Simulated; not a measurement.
Input (wB97M-V/def2-TZVPD):

Input:
```yaml
crystal:
  periodic: [false, false, false]
  atoms:
    - {symbol: C, position_ang: [-0.60931432, -0.07150314, -0.00816678]}
    - {symbol: C, position_ang: [0.60862331, -0.07740318, 0.00545438]}
    - {symbol: H, position_ang: [-1.68778849, -0.07517656, -0.02038983]}
    - {symbol: H, position_ang: [1.68701490, -0.09152508, 0.01735328]}
    - {symbol: H, position_ang: [0.00491965, 1.06013952, 0.01931092]}
basis:
  gaussian:
    orbitals: def2-TZVPD
hamiltonian:
  xc: {name: wB97M-V}
magnetization: {spin_polarized: true, initial_magnetization: 1}
```

Output:

```
Functional definition: wB97M-V
integrals: 0.02 GiB planned
501 factors; their error is unknown
integrals: 0.06 GiB planned
201 factors; integrals over basis functions are off by at most 8.4e-6 eV
mean field: 0.42 GiB planned
mean field evaluation 1: about -2113.0713 eV, gradient 2.6e1 eV
mean field evaluation 2: about -2114.5791 eV, gradient 1.9e1 eV
mean field evaluation 4: about -2116.1876 eV, gradient 1.9e-1 eV
mean field evaluation 8: about -2116.1811 eV, gradient 4.3e-2 eV
mean field evaluation 16: about -2116.1812 eV, gradient 3.8e-4 eV
mean field -2116.18115673 eV, -77.7682231108 hartree, gradient 1.7e-5 eV, S^2 0.753467; 2 other end points of the search recorded, 0 dependent functions left out
reference -2116.18119394 eV, -77.7682244781 hartree; 8, 7 occupied and 93, 94 virtual orbitals, 501 factors
Total energy: -2116.18119394 eV, -77.7682244781 hartree
```

This state (charge 0, doublet) is run at the relaxed geometry of the species with charge 1 and multiplicity 1.
